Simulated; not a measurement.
Reaction (isomerisation): `C[SiH2]BO[SiH3]` → `COB[SiH2][SiH3]`

Program: an electronic-structure code. Geometries: PBE0-D4/def2-TZVP. ΔE: electronic, gas phase. CCSD(T)/CBS adds triple-zeta CCSD(T) − MP2 to the extrapolated MP2 energy (def2 sets, frozen cores). Functionals use def2-TZVPP. B3LYP here is the variant with VWN-RPA as its local correlation; programs differ in this. One conformer a species, not always the lowest.

`C[SiH2]BO[SiH3]`:

Z-matrix (Å, degrees):
```
C
Si 1 1.880
H 1 1.093 2 110.6
H 1 1.093 2 111.0 3 -119.8
H 1 1.092 2 111.1 3 120.1
B 2 2.032 1 112.1 3 55.9
H 2 1.497 1 108.8 3 -62.5
H 2 1.492 1 110.0 3 -179.2
O 6 1.351 2 120.5 1 143.8
H 6 1.212 2 121.4 1 -37.6
Si 9 1.660 6 132.0 2 178.3
H 11 1.482 9 107.9 6 120.9
H 11 1.482 9 107.9 6 -120.2
H 11 1.485 9 110.0 6 0.4
```

`COB[SiH2][SiH3]`:

```xyz
14

C    -0.130   -1.540   -2.427
O    -0.067   -1.282   -1.036
B     0.703   -0.315   -0.517
Si    0.643    0.003    1.479
Si   -0.804    1.798    1.900
H    -1.162   -1.413   -2.760
H     0.173   -2.573   -2.606
H     0.522   -0.861   -2.983
H     1.371    0.366   -1.256
H     0.158   -1.179    2.247
H     1.987    0.386    2.002
H    -0.329    3.022    1.197
H    -0.892    2.102    3.355
H    -2.173    1.486    1.405
```

| level | ΔE (kJ/mol) |
| --- | --- |
| r2SCAN-D4 | 146.6 |
| B3LYP-D4 | 149.6 |
| PBE0 | 137.0 |
| HF/def2-TZVPP | 172.5 |

Question: What does CCSD(T)/CBS give? (Estimate.)

Answer: the program gave: +156.8 kJ/mol. The listed levels differ from it by -10.2, -7.2, -19.8, 15.7 kJ/mol.

Largest T1 diagnostic among the species: 0.015.

From PBE to PBE0 (25 % exact exchange), in def2-TZVPP and without D4, ΔE moves by +10.4 kJ/mol. In def2-TZVPP, CCSD(T) changes the Hartree–Fock value by −19.3 kJ/mol (the triples alone add −3.8 kJ/mol) and MP2 changes it by −6.2 kJ/mol.

CCSD(T)/CBS has its own doubt, a few kJ/mol and more with outer-core shells, so smaller differences from it don't rank the levels.

Wall-clock times of runs on species here (14 atoms): PBE0-D4/def2-TZVPP single point (2 runs), 1.8 to 4.1 s each; r2SCAN-D4/def2-TZVPP single point (2 runs), 2.5 to 6 s each; B3LYP-D4/def2-TZVPP single point (2 runs), 2.9 to 6.5 s each; PBE0-D4/def2-TZVP relaxation (2 runs), 29 to 36 s each; CCSD(T)/def2-TZVPP single point (2 runs), 3.7 to 16 min each. They ran on 4 threads of AMD EPYC 9B45 or Arm Neoverse V2. The hosts were shared with other jobs. The program was a development build.
